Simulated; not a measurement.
`O=C(O)c1ccco1` → 5 C• + 4 H• + 3 O•  (atomization)

Isolated molecules relaxed with PBE0-D4/def2-TZVP; ΔE leaves out vibrations. CBS: MP2 limit from def2 TZ/QZ plus the TZ coupled-cluster correction, frozen cores. This one scheme is used for every species, atoms too. DFT in def2-TZVPP. B3LYP here is the variant with VWN-RPA as its local correlation; programs differ in this. HSE06 is defined as in plane-wave codes. No spin–orbit coupling; open shells (•) take unrestricted orbitals. Spin–orbit coupling would lower the free atoms: a little for C, O. One conformer a species, not always the lowest.

| level | ΔE (eV) | difference from CCSD(T)/CBS |
| --- | --- | --- |
| LDA (SPW92) | 71.50 | 11.81 |
| PBE-D4 | 62.93 | 3.24 |
| revPBE-D4 | 60.86 | 1.17 |
| BLYP-D4 | 60.46 | 0.77 |
| r2SCAN-D4 | 60.53 | 0.84 |
| PBE0-D4 | 60.79 | 1.10 |
| B3LYP-D4 | 59.83 | 0.14 |
| HSE06-D4 | 60.86 | 1.17 |
| BHLYP-D4 | 56.86 | -2.83 |
| CAM-B3LYP-D4 | 60.14 | 0.45 |
| ωB97X-V | 59.97 | 0.28 |
| ωB97M-V | 60.12 | 0.43 |
| B2PLYP | 59.39 | -0.30 |
| PBE-QIDH | 59.89 | 0.20 |
| PBE | 62.63 | 2.94 |
| revPBE | 59.86 | 0.17 |
| BLYP | 59.80 | 0.11 |
| r2SCAN | 60.45 | 0.76 |
| PBE0 | 60.54 | 0.85 |
| B3LYP | 59.36 | -0.33 |
| r2SCANh | 59.76 | 0.07 |
| r2SCAN0 | 58.75 | -0.94 |
| HSE06 | 60.63 | 0.94 |
| BHLYP | 56.53 | -3.16 |
| CAM-B3LYP | 59.89 | 0.20 |
| LC-ωPBE | 60.27 | 0.58 |
| HF/def2-SVP | 42.07 | -17.62 |
| MP2/def2-SVP | 59.21 | -0.48 |
| CCSD/def2-SVP | 56.13 | -3.56 |
| CCSD(T)/def2-SVP | 57.17 | -2.52 |
| MP2/def2-TZVPP | 60.51 | 0.82 |
| SCS-MP2/def2-TZVPP | 59.23 | -0.46 |
| CCSD/def2-TZVPP | 56.58 | -3.11 |
| CCSD(T)/def2-TZVPP | 58.03 | -1.66 |
| HF/def2-QZVPP | 41.11 | -18.58 |
| MP2/def2-QZVPP | 61.48 | 1.79 |
| SCS-MP2/def2-QZVPP | 60.31 | 0.62 |
| HF/CBS(def2) | 41.12 | -18.57 |
| MP2/CBS(def2) | 62.17 | 2.48 |
| CCSD/CBS(def2) | 58.24 | -1.45 |
| CCSD(T)/CBS | 59.69 | 0 |

Problem. What do rigid-rotor, harmonic-oscillator terms from PBE0-D4/def2-TZVP frequencies (298.15 K, 1 bar) make of the CCSD(T)/CBS value? (Best estimate.)

Solution. The calculation gave: ΔZPE = -2.34 eV, ΔH = +57.93 eV, ΔS = 1398 J/(mol·K), ΔG = +53.61 eV. Open shells count their whole term as degenerate.

Largest T1 diagnostic among the species: 0.016.

From PBE to PBE0 (25 % exact exchange), in def2-TZVPP and without D4, ΔE moves by −2.09 eV: exact exchange takes away binding that semilocal exchange gives to molecules. Leaving LDA and LC-ωPBE aside and taking each functional with its dispersion term where it has one, the values spread over 6.07 eV, from BHLYP-D4 to PBE-D4. LDA lies +8.87 eV from PBE without D4, its usual overbinding.

For atomizations the MP2-based limit and the directly extrapolated one differ by several kJ/mol either way, and by 10 to 25 for some Ge, Se and Sn compounds, so smaller differences from it don't rank the levels.

Wall-clock times of runs on species here (12 atoms): revPBE-D4/def2-TZVPP single point, 7 s; BLYP-D4/def2-TZVPP single point, 8 s; MP2/def2-QZVPP single point, 9 s; B97M-V/def2-TZVPP single point, 11 s; wB97X-V/def2-TZVPP single point, 14 s; PBE0-D4/def2-TZVP vibrational analysis, 2.1 min. They ran on one NVIDIA H100 GPU, with 2 threads of AMD EPYC 7R13. The hosts and some GPUs were shared with other jobs. The program was a development build.
